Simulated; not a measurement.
Series ZnMeX: PBE-D4/def2-TZVP single points on relaxed structures, gas phase. Core potentials for I, no spin–orbit coupling. Binding counts from free atoms in the multiplicity of their measured ground term, without zero-point energy. The structures are stationary points that may keep the symmetry of their start. Remarks come from the PBE and PBE0 runs and from stability tests at other levels; not every state was tested. HOMO above LUMO (over both spins in singlets and doublets, within one spin in higher multiplets; at PBE or PBE0), or a gap under 0.15 eV within one spin, warns that the state may not be the lowest or that an electron is smeared out.

```
              species  atoms    state             geometry  HOMO (eV)  LUMO (eV)  gap (eV)  vertical IE (eV)  vertical triplet (eV)  binding per atom (eV)  point group (within 0.1 Å)                                                                                                            remarks
       ZnMeI (CH3IZn)      6  singlet    PBE0-D4/def2-TZVP      -6.41      -1.49      4.92              9.54                   5.05                   3.01                         C3v  gap within one spin near zero at PBE or PBE0 (+1 doublet), gap within one spin near zero at PBE or PBE0 (triplet)
     ZnMeCl (CH3ClZn)      6  singlet   B3LYP-D4/def2-TZVP      -7.25      -1.37      5.89             10.48                   5.70                   3.17                         C3v  gap within one spin near zero at PBE or PBE0 (+1 doublet), gap within one spin near zero at PBE or PBE0 (triplet)
     ZnMeBr (CH3BrZn)      6  singlet    PBE0-D4/def2-TZVP      -6.91      -1.39      5.52             10.13                   5.51                   3.10                         C3v  gap within one spin near zero at PBE or PBE0 (+1 doublet), gap within one spin near zero at PBE or PBE0 (triplet)
        ZnMeH (CH4Zn)      6  singlet     PBE-D4/def2-TZVP      -6.37      -0.98      5.39              9.74                   5.35                   2.95                         C3v                                                                                                                  –
       ZnMeF (CH3FZn)      6  singlet     PBE-D4/def2-TZVP      -7.62      -1.41      6.21             11.13                   5.96                   3.33                         C3v  gap within one spin near zero at PBE or PBE0 (+1 doublet), gap within one spin near zero at PBE or PBE0 (triplet)
   ZnMe(CN) (C2H3NZn)      7  singlet    B3LYP-D4/def2-SVP      -7.52      -1.97      5.55             10.59                   5.51                   3.97                         C3v                                                                                                                  –
   ZnMe(NH2) (CH5NZn)      8  singlet  r2SCAN-D4/def2-TZVP      -5.29      -0.72      4.57              8.90                   4.78                   3.27                           –                                                                                                                  –
   ZnMe(CCH) (C3H4Zn)      8  singlet    B3LYP-D4/def2-SVP      -6.65      -1.36      5.29              9.79                   4.89                   3.94                         C3v                                                          gap within one spin near zero at PBE or PBE0 (+1 doublet)
 ZnMe(SiH3) (CH6SiZn)      9  singlet      PBE-D4/def2-SVP      -6.01      -1.53      4.47              8.86                   4.24                   2.99                           –                                                                                                                  –
  ZnMe(OMe) (C2H6OZn)     10  singlet      PBE-D4/def2-SVP      -5.62      -1.13      4.50              9.19                   4.99                   3.59                           –  gap within one spin near zero at PBE or PBE0 (+1 doublet), gap within one spin near zero at PBE or PBE0 (triplet)
 ZnMe(vinyl) (C3H6Zn)     10  singlet      PBE-D4/def2-SVP      -6.13      -1.49      4.64              9.06                   4.10                   3.76                           –                                                                                                                  –
  ZnMe(SMe) (C2H6SZn)     10  singlet      PBE-D4/def2-SVP      -5.34      -1.31      4.03              8.58                   4.24                   3.46                           –                                                          gap within one spin near zero at PBE or PBE0 (+1 doublet)
ZnMe(SeMe) (C2H6SeZn)     10  singlet      PBE-D4/def2-SVP      -5.19      -1.45      3.75              8.31                   3.89                   3.40                           –                                                          gap within one spin near zero at PBE or PBE0 (+1 doublet)
      ZnMeEt (C3H8Zn)     12  singlet   r2SCAN-D4/def2-SVP      -5.69      -0.69      5.00              8.63                   4.97                   3.65                           –                                                                                                                  –
```

The gap (eV) runs from 3.75 (ZnMe(SeMe)) to 6.21 (ZnMeF). The vertical IE (eV) runs from 8.31 (ZnMe(SeMe)) to 11.13 (ZnMeF). The vertical triplet (eV) runs from 3.89 (ZnMe(SeMe)) to 5.96 (ZnMeF).

Time and hardware: 70 of the runs behind this (inputs of 6 to 12 atoms) took 0.55 to 49 s of wall time each (median 4.2 s), on 4 threads of various AMD EPYC, Arm Neoverse and Intel Xeon processors. For example: PBE0-D4/def2-TZVP single point (14 runs, 6 to 12 atoms), 0.8 to 5.5 s each; B3LYP-D4/def2-TZVP relaxation (6 atoms), 6 s; PBE-D4/def2-TZVP relaxation (2 runs, 6 atoms), 4.5 to 11 s each; PBE0-D4/def2-TZVP relaxation (2 runs, 6 atoms), 6.5 to 11 s each; r2SCAN-D4/def2-SVP relaxation (12 atoms), 9.5 s; B3LYP-D4/def2-SVP relaxation (2 runs, 7 to 8 atoms), 21 to 31 s each. Launch command: `dft run in.yaml --threads 4 --pin off --events-out ev --progress --plain --max-ram 3916MiB`. Each time covers all that its run computed. The hosts were shared with other jobs. The program was a development build.
